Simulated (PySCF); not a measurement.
Geometry:
```csv
atom,x (Å),y (Å),z (Å)
Mo1,0.004,-0.004,0.002
C2,-0.018,-0.015,2.054
O3,-0.033,-0.021,3.196
C4,0.021,0.009,-2.051
O5,0.029,0.018,-3.192
C6,2.056,-0.001,0.021
O7,3.198,0.000,0.031
C8,-2.049,-0.009,-0.019
O9,-3.190,-0.013,-0.033
C10,0.000,2.049,0.013
O11,-0.003,3.190,0.020
C12,0.006,-2.057,-0.008
O13,0.008,-3.198,-0.012
```

Geometry: PBE0-D3(BJ)/def2-SVP; GIAO absolute shieldings from PySCF 2.14.0 with density-fitted response routines, gas phase, scalar relativity only through the core potential, averaged over equivalent atoms.

At PBE0/pcSseg-1 (def2-TZVP on Mo) (244 basis functions, 2.8 min wall time on 1 thread of an AMD EPYC, shared host):
| atoms | σ (ppm) |
| --- | --- |
| C2/C4/C6/C8/C10/C12 | -30.8 |
| O3/O5/O7/O9/O11/O13 | -91.1 |

Q: Estimate the result of repeating the calculation with B3LYP/pcSseg-1 (def2-TZVP on Mo).

A: 
```
              atoms  σ at B3LYP/pcSseg-1 (def2-TZVP on Mo)  change
C2/C4/C6/C8/C10/C12                                  -35.2    -4.4
O3/O5/O7/O9/O11/O13                                  -91.8    -0.7
```

The largest change is at C2/C4/C6/C8/C10/C12 (carbon bonded to Mo, O). Cost: 244 basis functions, 97 s wall time on 1 thread of an AMD EPYC, shared host.

Mo is described by an effective core potential, so it has no shielding of its own here; spin–orbit effects on the atoms bonded to it, which can be large, are absent, and the values of these neighbours are rough.
